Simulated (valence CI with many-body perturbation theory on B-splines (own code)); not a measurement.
Values are calculated unless marked as measured or tabulated.
Run record, At XIII

Method: relativistic CI+MBPT: five valence electrons over a frozen Dirac-Fock core [Xe] 4f14, radial functions for each j: 3 s, 3 p, 2 d, 2 f, with the one-electron correlation potential Σ1 (screened to all orders), the two-electron term Σ2, the three-electron term Σ3, Breit, model QED; selected single and double excitations, second order for the rest, scaled by the run's own slope (own B-spline code, finite nucleus).

Command, and the settings that its task file holds:

```sh
python run_cv.py task.json out
```

```
atom At  Z=85  mass_number=210  rms_radius_fm=5.5391
core [Xe] 4f14
valence 5d5
avg = 1
basis = S
breit = 1
cap = 10000
capref = 1200
cscale = 1
de = 0.0
dress = 0
eps = 2e-08
extrap = 1
h = 0.27
hh = 1
l2 = 3
lcore = 6
maxit = 60
n2 = 5
natural = 1
nlev = 21
nno = [0, 0, 0, 0, 0]
nroot = 26
nsp = [3, 3, 2, 2, 0]
pt2 = 1
qed = 1
rpa = 1
s1 = 1
s2 = 1
s3 = 1
screen = 1
tol = 2e-05
whole = 1
```

It took 61 s on 1 thread of Arm Neoverse V1, on a shared host.

Log. The first blocks belong to the next ion, which gives the ionisation energy. Fields: 2J, parity (1 odd), roots, reference size, generating configurations, candidates as configurations/state functions, variational space P, stored matrix elements, Davidson steps; e2 is the range of second-order energies in hartree. The first line gives the box (bohr), its intervals, the orbitals and the steps of their self-consistent field. Window is the range of levels sought, series limit the energy at which the first omitted orbital would enter, core excitation an estimate of the first excitation out of the core, left out the lowest levels not solved, and shifts from estimates the range by which levels moved from their first estimate, all in cm⁻¹.

```
rmax 12.1 intervals 62 orbitals 17 references ['5d5', '5d4 6s', '5d4 6p', '5d4 5f'] scf 6 t 2.3
2J=0 par=0 roots 2 ref 7 generators 4 cand 209/353 P 164/273 nnz 0 it 0
2J=0 par=0 roots 2 ref 7 generators 12 cand 664/1296 P 285/518 nnz 0 it 0
   second order: generators 18 cand 758/1425 e2 -0.00000 -0.00000
reference levels 626, estimated 34, window 107549 1/cm; series limit 1245204, core excitation 571237
2J=5 par=0 roots 7 ref 24 generators 11 cand 751/17473 P 270/2893 nnz 1.7e+06 it 4
2J=5 par=0 roots 7 ref 24 generators 19 cand 1201/28830 P 355/4519 nnz 3.6e+06 it 7
   second order: generators 40 cand 1839/41418 e2 -0.00003 -0.00002
2J=7 par=0 roots 6 ref 20 generators 9 cand 760/18731 P 245/2745 nnz 1.7e+06 it 4
2J=7 par=0 roots 6 ref 20 generators 16 cand 1046/26122 P 335/4545 nnz 3.8e+06 it 6
   second order: generators 32 cand 1916/44515 e2 -0.00003 -0.00002
2J=3 par=0 roots 5 ref 19 generators 10 cand 752/13547 P 279/2498 nnz 0 it 5
2J=3 par=0 roots 5 ref 19 generators 15 cand 1038/18659 P 390/3968 nnz 2.5e+06 it 5
   second order: generators 34 cand 1808/32281 e2 -0.00003 -0.00002
2J=11 par=0 roots 3 ref 7 generators 8 cand 748/14682 P 196/1629 nnz 0 it 4
2J=11 par=0 roots 3 ref 7 generators 12 cand 896/20192 P 268/3061 nnz 1.9e+06 it 5
   second order: generators 29 cand 1781/33219 e2 -0.00002 -0.00002
2J=9 par=0 roots 4 ref 14 generators 7 cand 750/17560 P 228/2265 nnz 0 it 4
2J=9 par=0 roots 4 ref 14 generators 12 cand 894/23204 P 304/3747 nnz 2.7e+06 it 6
   second order: generators 28 cand 1716/38989 e2 -0.00003 -0.00002
2J=1 par=0 roots 3 ref 13 generators 7 cand 756/7434 P 273/1546 nnz 0 it 5
2J=1 par=0 roots 3 ref 13 generators 16 cand 996/9794 P 394/2562 nnz 1e+06 it 5
   second order: generators 27 cand 1565/16376 e2 -0.00002 -0.00001
2J=13 par=0 roots 1 ref 3 generators 3 cand 588/10119 P 142/975 nnz 0 it 0
2J=13 par=0 roots 1 ref 3 generators 5 cand 676/10838 P 180/1536 nnz 0 it 4
   second order: generators 13 cand 1565/23682 e2 -0.00002 -0.00002
left out: unestimated 167316, estimated 141584, shifts from estimates -14 to 3
operators 6.6
```

The Davidson iterations converged. The settings are bad on purpose, so the numbers may not be properties of the ion.

No measured spectrum was set against this ion. As an estimate, terms of the open shell hold to 2 to 4 % of their energy, and close levels can change places. Only levels of the ground parity were solved; by the run's estimate the other parity begins above the list, which can be wrong where configurations are misplaced.

* Valence energy: -52.813 hartree
* Ionisation energy: 236.47 eV (NIST: 236 ± 3 eV (theoretical))
* Reference configurations for the orbitals: 5d5, 5d4 6s, 5d4 6p, 5d4 5f
* Radial orbitals: 17
* Box radius: 12.06 bohr
* Largest variational space: 4545
* Lowest levels: (5d3/2^4 5d5/2) J=5/2 0.0, (5d3/2^3 5d5/2^2) J=5/2 [a] 26728, (5d3/2^3 5d5/2^2) J=7/2 [a] 43645, (5d3/2^3 5d5/2^2) J=3/2 [a] 45272, (5d3/2^3 5d5/2^2) J=11/2 47194, (5d3/2^3 5d5/2^2) J=9/2 51375, (5d3/2^3 5d5/2^2) J=5/2 [b] 52810, (5d3/2^3 5d5/2^2) J=1/2 55932, (5d3/2^3 5d5/2^2) J=7/2 [b] 63007, (5d3/2^2 5d5/2^3) J=5/2 [a] 69907, (5d3/2^2 5d5/2^3) J=7/2 [a] 76964, (5d3/2^3 5d5/2^2) J=3/2 [b] 77451, (5d3/2^2 5d5/2^3) J=11/2 79364, (5d3/2^2 5d5/2^3) J=9/2 [a] 82540 cm⁻¹

Levels are named by their leading jj configuration (3d3/2^4 stands for four electrons in 3d with j = 3/2), which in mixed levels can hold well under half, so a name can repeat and another be missing. Letters in brackets count levels of one name in rising energy.
